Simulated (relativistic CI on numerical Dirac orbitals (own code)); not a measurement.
**Sg3+ (6d3) in a crystal field**

Calculated by Dirac-Coulomb-Breit CI, orbitals from a KLI potential per configuration, QED by a radiative potential, valence Slater integrals scaled by 0.75, one configuration in a parametric crystal field (own radial code).

Field parameters in Wybourne normalisation: Td as Oh with Dq negative (B⁴₀ = 21Dq, B⁴₄ = √(5/14) B⁴₀). The field is a parameter set, without covalency.

S is read from ⟨S²⟩ = S(S + 1).

Site symmetry Td; labels are those of the double group. Computed levels in cm⁻¹ above the lowest, in rising order:

| Δ (size of 10Dq) | Lowest | No. 2 | No. 3 | No. 4 | No. 5 | No. 6 | No. 7 | No. 8 |
| --- | --- | --- | --- | --- | --- | --- | --- | --- |
| 3500 | Γ8 | 6229 Γ7 | 7565 Γ8 | 10828 Γ8 | 11305 Γ7 | 11806 Γ6 | 11932 Γ8 | 12499 Γ6 |
| 6250 | Γ8 | 6146 Γ7 | 8347 Γ8 | 10539 Γ8 | 12004 Γ6 | 12132 Γ7 | 12241 Γ8 | 13208 Γ6 |
| 9050 | Γ8 | 6439 Γ7 | 9073 Γ8 | 10489 Γ8 | 12258 Γ6 | 13006 Γ8 | 13395 Γ7 | 14454 Γ6 |
| 11850 | Γ8 | 7148 Γ7 | 9737 Γ8 | 10767 Γ8 | 12903 Γ6 | 14390 Γ8 | 14938 Γ7 | 15828 Γ6 |
| 14600 | Γ8 | 8263 Γ7 | 10462 Γ8 | 11625 Γ8 | 13959 Γ6 | 16179 Γ8 | 16674 Γ7 | 17337 Γ6 |
| 17400 | Γ8 | 9792 Γ7 | 11516 Γ8 | 13030 Γ8 | 15435 Γ6 | 18269 Γ8 | 18651 Γ7 | 19107 Γ6 |

Ground-state S against |10Dq| in cm⁻¹: 3500: 1.29, 6250: 1.26, 9050: 1.20, 11850: 1.11, 14600: 1.01, 17400: 0.90.

No abrupt spin change occurs in this range.
